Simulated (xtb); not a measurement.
Someone meant to run GFN2-xTB (xtb) on acetylene (C2H2), singlet, geometry from GFN2-xTB.

Here is a job for xtb.
```
$ xtb mol.xyz --gfn 2 --chrg 0 --uhf 0 --iterations 3 --json

# file mol.xyz
4

C     -0.00000000    -0.00000000    -0.59686216
C      0.00000000     0.00000000     0.59686216
H      0.00000000     0.00000000     1.64657465
H     -0.00000000    -0.00000000    -1.64657465
```

It wrote (shortened):

```
          :  electronic temp.          300.0000000     K    :
          :  accuracy                    1.0000000          :
          :  -> integral cutoff          0.2500000E+02      :
          :  -> integral neglect         0.1000000E-07      :
          :  -> SCF convergence          0.1000000E-05 Eh   :
          :  -> wf. convergence          0.1000000E-03 e    :
          :  Broyden damping             0.4000000          :
          :  net charge                          0          :
          :  unpaired electrons                  0          :
          ...................................................

 iter      E             dE          RMSdq      gap      omega  full diag
   1     -5.3638893 -0.536389E+01  0.108E+01    7.44       0.0  T
   2     -5.3674346 -0.354533E-02  0.643E+00    7.37       1.0  T
   3     -5.3678138 -0.379210E-03  0.410E-01    7.29       1.0  T

   *** convergence criteria cannot be satisfied within 3 iterations ***

         #    Occupation            Energy/Eh            Energy/eV
      -------------------------------------------------------------
         1        2.0000           -0.6120203             -16.6539
         2        2.0000           -0.5365272             -14.5996
         3        2.0000           -0.4810106             -13.0890
         4        2.0000           -0.4307795             -11.7221
         5        2.0000           -0.4307795             -11.7221 (HOMO)
         6                         -0.1630441              -4.4367 (LUMO)
         7                         -0.1630441              -4.4367
         8                          0.0739739               2.0129
ERROR STOP

Error termination. Backtrace:
         9                          0.3399502               9.2505
        10                          1.4508977              39.4809
      -------------------------------------------------------------
                  HL-Gap            0.2677353 Eh            7.2854 eV
             Fermi-level           -0.2969118 Eh           -8.0794 eV

########################################################################
[ERROR] Program stopped due to fatal error
-3- Single point calculation terminated
-2- xtb_calculator_singlepoint: Electronic structure method terminated
-1- scf: Self consistent charge iterator did not converge
########################################################################

abnormal termination of xtb
```

Q: Diagnose this run.

A: --iterations 3 is too few SCF cycles. The run doesn't converge: `-1- scf: Self consistent charge iterator did not converge`. Mend: leave the default.
```diff
-$ xtb mol.xyz --gfn 2 --chrg 0 --uhf 0 --iterations 3 --json
+$ xtb mol.xyz --gfn 2 --chrg 0 --uhf 0 --json
```
The mended run converges in 7 cycles to a total energy of -5.20677 Eh. Its electronic energy, the quantity in the log's E column, is -5.36799 Eh.
